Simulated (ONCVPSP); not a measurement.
potassium ONCV: all-electron and pseudo phase curves

K, optimised norm-conserving Vanderbilt (ONCV), made with ONCVPSP 4.0.1 (PBE, scalar-relativistic). Core [Ne], reference 3s2 3p6 4s1. Waves: 3s+4s: rc 2.10 bohr, ncon 4, nbas 7, qcut 7.4 1/bohr, 2 projectors; 3p: rc 1.30 bohr, ncon 5, nbas 8, qcut 5.3 1/bohr, 3 projectors, debl 0.3 Ha; d scattering state at 0.21 Ha: rc 2.25 bohr, ncon 5, nbas 10, qcut 3.7 1/bohr, 3 projectors, debl 3.7 Ha. Local part: polynomial inside 0.95 bohr (lpopt 5, dvloc0 4 Ha). Core correction: Teter function, fcfact 5.5, rcfact 1.1.

In the p channel the program set the typed energies aside and used -0.691, 0.250, 0.550 Ha.

The phase is arctan(r·R′/R) of the radial function R(r), unwrapped; energies in Ha, scanned from -3 to 5 Ha. A pole is an energy at which the radial function vanishes at the test radius. The pseudo phase is shifted by a multiple of π to meet the all-electron one at the reference energy, and phase errors are pseudo minus all-electron; the curves can meet again beyond the range given. Levels narrower than the energy grid can be missing from the lists of poles.

| channel | radius (bohr) | reference energy (Ha) | poles, all-electron | poles, pseudo | unbroken range about the reference energy with phases within 0.05 rad | phase error 1 Ha above the reference energy (rad) |
| --- | --- | --- | --- | --- | --- | --- |
| s | 2.13 | -0.09 | -1.05, 3.83 | -1.05, 3.75 | the whole range | -0.002 |
| p | 1.32 | -0.69 | 2.27 | 2.27 | the whole range | +0.000 |
| d | 2.29 | 0.21 | 0.61, 3.84 | 0.61, 3.84 | the whole range | -0.009 |

Note: ghosts flagged at negative energy: p at -204.7 eV; no localised positive-energy state flagged. A true bound ghost makes a file unfit for plane-wave use.

Phases in the s channel:

```
E (Ha)  all-electron  pseudo
 -2.98         1.270   1.270
 -2.76         1.243   1.243
 -2.54         1.206   1.206
 -2.32         1.152   1.152
 -2.10         1.061   1.061
 -1.88         0.874   0.874
 -1.66         0.303   0.303
 -1.44        -0.925  -0.925
 -1.22        -1.423  -1.423
 -1.00        -1.605  -1.605
 -0.78        -1.708  -1.708
 -0.56        -1.788  -1.788
 -0.34        -1.865  -1.865
 -0.12        -1.953  -1.953
  0.10        -2.068  -2.068
  0.32        -2.238  -2.238
  0.54        -2.517  -2.517
  0.76        -2.971  -2.972
  0.98        -3.520  -3.522
  1.20        -3.930  -3.932
  1.42        -4.173  -4.175
  1.64        -4.320  -4.322
  1.86        -4.416  -4.418
  2.08        -4.484  -4.486
  2.30        -4.534  -4.536
  2.52        -4.573  -4.576
  2.74        -4.605  -4.608
  2.96        -4.632  -4.635
  3.18        -4.655  -4.659
  3.40        -4.676  -4.681
  3.62        -4.695  -4.701
  3.84        -4.713  -4.721
  4.06        -4.731  -4.740
  4.28        -4.748  -4.761
  4.50        -4.766  -4.783
  4.72        -4.785  -4.808
  4.94        -4.805  -4.839
```

The ONCVPSP run behind this took 3.8 s (wall time) on one thread (processor not recorded).
